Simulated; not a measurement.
Problem. The radon ion Rn3+, [Hg] 6p3. Calculated with a radial shooting solver on a logarithmic mesh with Libxc functionals: non-relativistic Kohn-Sham, exchange-only B88, spin-polarised, spherical densities, point nucleus. Every spin shell is full or empty, so the densities are truly spherical. Functionals are evaluated on that one density, not self-consistently. Rank these exchange functionals by their error against the exact value of the orbitals, and give that value: LDA, PW86, OPTX, AM05, G96, EV93, TPSS, revTPSS, r2SCAN, MS2, Tao-Mo.

Solution. Exact: -386.505 hartree. From best to worst, with 100 (|E| - |E exact|)/|E exact| (equal figures are ties): r2SCAN -0.22, G96 +0.43, PW86 -0.45, TPSS -0.48, EV93 -0.56, MS2 -0.70, Tao-Mo -0.86, revTPSS -0.93, OPTX +1.94, AM05 -3.53, LDA -3.72.

Time and hardware: the run behind this took 0.34 s on one thread (processor not recorded).
